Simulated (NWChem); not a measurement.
System: BH5S; SMILES of its parts B.S

```xyz
7

B      0.0095    -1.4340     0.0000
H      0.6165    -1.6560     1.0165
H      0.6165    -1.6560    -1.0165
H     -1.1625    -1.6971     0.0000
S      0.0887     0.6370     0.0000
H     -0.7689     0.9938     0.9811
H     -0.7689     0.9938    -0.9811
```
Atoms are numbered in this order, from 1.

Program: NWChem. Geometry: optimised at B3LYP/6-31G* (spherical d). Vertical excitations in the gas phase; the lowest state need not have the same character in each row.

```json
[
 {"level": "PBE/def2-SVP, full TDDFT", "lowest excitation, singlet (eV)": "6.00", "oscillator strength of that lowest state": "0.005", "orbital gap (eV)": "5.91"},
 {"level": "B3LYP/def2-SVP, full TDDFT", "lowest excitation, singlet (eV)": "6.79", "oscillator strength of that lowest state": "0.006", "orbital gap (eV)": "7.88"},
 {"level": "Hartree-Fock/def2-SVP, TDHF", "lowest excitation, singlet (eV)": "7.80", "oscillator strength of that lowest state": "0.003", "orbital gap (eV)": "15.24"},
 {"level": "CAM-B3LYP/def2-SVP, full TDDFT", "lowest excitation, singlet (eV)": "…", "oscillator strength of that lowest state": "0.003", "orbital gap (eV)": "…"}
]
```

Problem. Complete the blanks.

Solution. 
- CAM-B3LYP/def2-SVP, full TDDFT, lowest excitation, singlet (eV): 7.19
- CAM-B3LYP/def2-SVP, full TDDFT, orbital gap (eV): 10.97
